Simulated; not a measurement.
Species: Tb. Configuration: [Kr] 4d10 4f10 5s1 5p6 6s2 (not the ground configuration). Method: Dirac Kohn-Sham, PBEsol, spin-unpolarised, spherical densities, finite nucleus; open shells fill j = l - 1/2 first; Fermi nuclear charge, rms radius 5.06 fm; computed with a radial shooting solver on a logarithmic mesh with Libxc functionals.

Spin-orbit splittings of the eigenvalues, e(l+1/2) - e(l-1/2), with zeta = 2 splitting/(2l+1) and mean radii in bohr:

shell  occ.  splitting (eV)  zeta (eV)  <r> j=l-1/2  <r> j=l+1/2
2p        6           746.2      497.5      0.07590      0.08285
3p        6           154.0      102.7       0.2287       0.2419
3d       10           33.63      13.45       0.2141       0.2182
4p        6           34.22      22.81       0.5537       0.5842
4d       10           6.158      2.463       0.6199       0.6308
4f       10          0.7421     0.2120       0.9445       0.9757
5p        6           4.338      2.892        1.507        1.613

Timing: the calculation behind this took 0.19 s of wall time on one thread (processor not recorded).
